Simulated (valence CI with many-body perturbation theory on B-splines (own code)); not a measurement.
## Rg¹⁰⁶⁺: calculated level list

Method: configuration interaction combined with many-body perturbation theory (CI+MBPT): three valence electrons over a frozen Dirac-Fock core [He], a basis of 11 s, 11 p, 10 d, 8 f, 5 g, 2 h functions for each j, with the one-electron correlation potential Σ1 (screened to all orders), the two-electron term Σ2, the three-electron term Σ3, Breit, model QED; selected single and double excitations, second order for the rest, scaled by the run's own slope (own B-spline code, finite nucleus).

The last digits are not significant, and no measured levels were compared; by estimate large intervals hold to a few tenths of a per cent, small ones and those within an open d or f shell to about a per cent. The start configuration was taken from a lighter ion of the sequence.

Levels 136 to 180 of 207, with energies above the lowest level, (2s^2 2p1/2) J=1/2. "Leading %" is the weight of the configuration and term that name the level; weights of strongly mixed levels are sums over their largest components and can fall short. In the jj column 3d3/2^4 stands for four electrons in 3d with j = 3/2.

| No. | Configuration | Term | J | E (eV) | Leading % | Leading jj | g |
| --- | --- | --- | --- | --- | --- | --- | --- |
| 136 | 2s²5p | ²P° | 3/2 | 45419 | 98 | 2s^2 5p3/2 (98 %) | 1.320 |
| 137 | 2s²5d | ²D | 3/2 | 45435 | 98 | 2s^2 5d3/2 (98 %) | 0.786 |
| 138 | 2s2p3d | ⁴F° | 9/2 | 45531 | 100 | 2s 2p3/2 3d5/2 (100 %) | 1.270 |
| 139 | 2s2p3d | ²D° | 5/2 | 45573 | 41 | 2s 2p3/2 3d5/2 (100 %) | 1.269 |
| 140 | 2p²5s | ⁴P | 1/2 | 45574 | 44 | 2p1/2^2 5s (98 %) | 1.981 |
| 141 | 2s2p3d | ⁴D° | 7/2 | 45577 | 57 | 2s 2p3/2 3d5/2 (100 %) | 1.254 |
| 142 | 2s²5d | ²D | 5/2 | 45582 | 98 | 2s^2 5d5/2 (98 %) | 1.188 |
| 143 | 2s²5f | ²F° | 5/2 | 45590 | 98 | 2s^2 5f5/2 (98 %) | 0.846 |
| 144 | 2p²5p | ²P° | 1/2 | 45594 | 48 | 2p1/2^2 5p1/2 (98 %) | 0.646 |
| 145 | 2s2p3d | ²D° | 3/2 | 45595 | 39 | 2s 2p3/2 3d5/2 (100 %) | 1.160 |
| 146 | 2s2p3d | ²P° | 1/2 | 45627 | 81 | 2s 2p3/2 3d5/2 (100 %) | 0.837 |
| 147 | 2s²5f | ²F° | 7/2 | 45652 | 91 | 2s^2 5f7/2 (91 %) | 1.131 |
| 148 | 2s²5g | ²G | 7/2 | 45658 | 98 | 2s^2 5g7/2 (98 %) | 0.876 |
| 149 | 2s²5g | ²G | 9/2 | 45697 | 98 | 2s^2 5g9/2 (98 %) | 1.099 |
| 150 | 2s2p5p | ⁴P | 3/2 | 45708 | 29 | 2s 2p1/2 5p3/2 (100 %) | 1.345 |
| 151 | 2s2p5d | ⁴F° | 3/2 | 45721 | 53 | 2s 2p1/2 5d3/2 (100 %) | 0.722 |
| 152 | 2s2p3d | ²F° | 7/2 | 45723 | 67 | 2s 2p3/2 3d5/2 (93 %) | 1.146 |
| 153 | 2s2p3d | ²D° | 5/2 | 45744 | 62 | 2s 2p3/2 3d5/2 (100 %) | 1.129 |
| 154 | 2s2p5p | ²D | 5/2 | 45747 | 44 | 2s 2p1/2 5p3/2 (100 %) | 1.272 |
| 155 | 2s2p5p | ²D | 3/2 | 45747 | 37 | 2s 2p1/2 5p3/2 (100 %) | 1.263 |
| 156 | 2s2p5p | ²P | 1/2 | 45748 | 44 | 2s 2p1/2 5p3/2 (100 %) | 1.402 |
| 157 | 2s2p3d | ²P° | 3/2 | 45750 | 61 | 2s 2p3/2 3d5/2 (89 %) | 1.190 |
| 158 | 2s2p5d | ²F° | 5/2 | 45759 | 40 | 2s 2p1/2 5d3/2 (100 %) | 0.954 |
| 159 | 2s2p5d | ²P° | 3/2 | 45763 | 27 | 2s 2p1/2 5d3/2 (90 %) | 1.006 |
| 160 | 2s2p5d | ⁴D° | 1/2 | 45764 | 50 | 2s 2p1/2 5d3/2 (100 %) | 0.510 |
| 161 | 2s2p5d | ⁴D° | 5/2 | 45870 | 27 | 2s 2p1/2 5d5/2 (100 %) | 1.212 |
| 162 | 2s2p5f | ⁴G | 5/2 | 45876 | 43 | 2s 2p1/2 5f5/2 (100 %) | 0.844 |
| 163 | 2s2p5d | ²F° | 7/2 | 45908 | 44 | 2s 2p1/2 5d5/2 (100 %) | 1.191 |
| 164 | 2s2p5d | ²F° | 5/2 | 45910 | 33 | 2s 2p1/2 5d5/2 (100 %) | 1.163 |
| 165 | 2s2p5d | ²P° | 3/2 | 45910 | 40 | 2s 2p1/2 5d5/2 (100 %) | 1.179 |
| 166 | 2s2p5f | ²G | 7/2 | 45914 | 42 | 2s 2p1/2 5f5/2 (100 %) | 0.946 |
| 167 | 2s2p5f | ²F | 5/2 | 45915 | 31 | 2s 2p1/2 5f5/2 (100 %) | 0.886 |
| 168 | 2s2p5f | ⁴F | 3/2 | 45916 | 45 | 2s 2p1/2 5f5/2 (100 %) | 0.702 |
| 169 | 2s2p5f | ⁴F | 7/2 | 45940 | 26 | 2s 2p1/2 5f7/2 (96 %) | 1.152 |
| 170 | 2s2p5g | ⁴H° | 7/2 | 45943 | 41 | 2s 2p1/2 5g7/2 (100 %) | 0.876 |
| 171 | 2s2p5f | ²G | 9/2 | 45974 | 27 | 2s 2p1/2 5f7/2 (82 %) | 1.142 |
| 172 | 2s2p5f | ²G | 7/2 | 45977 | 27 | 2s 2p1/2 5f7/2 (85 %) | 1.119 |
| 173 | 2s2p5f | ²D | 5/2 | 45981 | 39 | 2s 2p1/2 5f7/2 (97 %) | 1.117 |
| 174 | 2s2p5g | ²H° | 9/2 | 45982 | 42 | 2s 2p1/2 5g7/2 (100 %) | 0.948 |
| 175 | 2s2p5g | ⁴H° | 7/2 | 45982 | 32 | 2s 2p1/2 5g7/2 (100 %) | 0.897 |
| 176 | 2s2p5g | ²F° | 5/2 | 45982 | 44 | 2s 2p1/2 5g7/2 (100 %) | 0.783 |
| 177 | 2s2p5g | ⁴F° | 9/2 | 45983 | 26 | 2s 2p1/2 5g9/2 (100 %) | 1.099 |
| 178 | 2p²3d | ⁴D | 7/2 | 46003 | 39 | 2p1/2 2p3/2 3d5/2 (83 %) | 1.267 |
| 179 | 2p²3d | ²G | 9/2 | 46012 | 54 | 2p1/2 2p3/2 3d5/2 (82 %) | 1.126 |
| 180 | 2s2p5g | ²H° | 11/2 | 46022 | 44 | 2s 2p1/2 5g9/2 (100 %) | 1.117 |

Where two levels of one J and parity lie close, their mixing, g and order are uncertain.

Run time: the calculation behind this took 86 s of wall time on one thread of Arm Neoverse V2. The host was shared with other jobs, which can slow a run.
